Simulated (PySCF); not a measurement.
## Computed properties of In(H)2(Cl)(HOMe) (CH6ClInO), SMILES CO.[Cl][InH2] (of its parts, which are bonded in the computed structure), neutral, multiplicity 1

In(H)2(Cl)(HOMe) (CH6ClInO), SMILES CO.[Cl][InH2] (of its parts, which are bonded in the computed structure), neutral, multiplicity 1. The structure is a stationary point at PBE0-D3(BJ)/def2-SVP. The def2 effective core potentials stand for the cores of In; spin–orbit coupling is left out. Other conformers were not sampled. All values are computed for the isolated molecule unless a solvent is named; none is compared with measurement here.

**Structure.** All 24 harmonic modes at PBE0-D3(BJ)/def2-SVP (PySCF) are real, so it is a minimum.

**Vibrations.** The strongest infrared lines (harmonic, unscaled, degenerate partners summed) lie at 3643 cm⁻¹ (214 km/mol, H 94 %), 700 cm⁻¹ (214 km/mol, H 93 %), 1849 cm⁻¹ (188 km/mol, H 99 %). The softest mode is at 64 cm⁻¹ and the zero-point energy is 42.3 kcal/mol.

**Electronic structure.** M06-2X/def2-TZVP (PySCF) places the frontier levels at -9.11 and -0.28 eV, a gap of 8.83 eV, and gives a dipole moment of 3.86 D and a mean polarisability of 66.5 bohr³. PBE/def2-TZVP (PySCF) at the same geometry gives -6.58 and -1.44 eV, so its gap is 3.69 eV narrower. An orbital gap is neither the optical nor the fundamental gap.

**Excitations.** TDA-CAM-B3LYP/def2-SVPD (PySCF) has S1 at 6.14 eV (202 nm, f = 0.012, weak); the most intense of the 10 singlets computed lies at 7.92 eV (f = 0.14). T1 (TDA) is at 5.66 eV, 0.48 eV under S1. TDA-PBE/def2-SVPD (PySCF) puts S1 at 5.23 eV. No vertical singlet excitation falls in the visible range (under 3.1 eV).
